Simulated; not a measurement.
Results at the PBE0-D4/def2-TZVP geometry: HOMO–LUMO gap (ωB97M-V/def2-TZVPP) 10.06 eV; HOMO–LUMO gap (B3LYP/def2-TZVPP) 5.65 eV; HOMO energy (ωB97M-V/def2-TZVPP) -8.14 eV.

Each molecule was computed in one conformer, which needn't be the lowest.

Question: Which molecule gave them?
A. `C[CH](C)[Ga]([OH])[SH]`
B. `[CH3][Ga]([OH])[OH]`
C. `CC(C)[O][Ga]([N](C)C)[N](C)C`
D. `[CH3][Ga]([F])[SH]`

Answer: C. The others give `[CH3][Ga]([F])[SH]`: 11.06, 6.63, -10.07; `C[CH](C)[Ga]([OH])[SH]`: 10.82, 6.44, -9.61; `[CH3][Ga]([OH])[OH]`: 12.41, 7.65, -11.02.

B3LYP here is the variant with VWN-RPA as its local correlation; programs differ in this.

Wall times of runs on species here: PBE0-D4/def2-TZVP vibrational analysis (2 runs), 69 to 93 s each. They ran on 4 threads of Intel Xeon Platinum 8488C (where recorded). Some shared hosts; development build.
